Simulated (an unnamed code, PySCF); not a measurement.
Complex: H2 (SMILES [H][H]) (first 2 atoms) with C3H6O (SMILES CC(C)=O); geometry from B3LYP-D3(BJ)/def2-TZVP, rigid monomers moved along the line of their centres of mass till H2···O6 is 2.96 Å.
(charge 0, multiplicity 1):
```tsv
atom	x (Å)	y (Å)	z (Å)
H	-0.3482	-0.2317	-0.3703
H	-0.2552	-0.4321	0.3424
C	0.5392	-0.2334	5.5217
C	0.3496	0.0657	4.0514
C	0.4116	1.5215	3.6470
O	0.1582	-0.8141	3.2438
H	1.5306	0.0959	5.8437
H	-0.1882	0.3216	6.1193
H	0.4312	-1.2999	5.7034
H	0.3135	1.6176	2.5686
H	-0.3905	2.0778	4.1391
H	1.3534	1.9674	3.9760
```

Monomers are frozen at their geometry in the pair; levels with a basis set take the counterpoise correction.

Correlated levels freeze the cores.

Run with the unnamed code; PySCF for the dispersion terms. Values without a source in brackets are computed.

PBE/def2-TZVPPD gives -2.7 kJ/mol for the interaction energy.

Q: How do the other levels lie against it? Give each less PBE: PBE-D3(BJ)/def2-TZVPPD, r2SCAN/def2-TZVPPD, PBE0/def2-TZVPPD, wB97M-V/def2-TZVPPD, MP2/aug-cc-pVDZ, CCSD(T)/aug-cc-pVDZ.

A: PBE-D3(BJ)/def2-TZVPPD -1.1; r2SCAN/def2-TZVPPD 0.7; PBE0/def2-TZVPPD 0.2; wB97M-V/def2-TZVPPD -0.1; MP2/aug-cc-pVDZ 0.2; CCSD(T)/aug-cc-pVDZ 0.1 kJ/mol. 4 of 6 lie above PBE; the widest gap is to PBE-D3(BJ)/def2-TZVPPD.
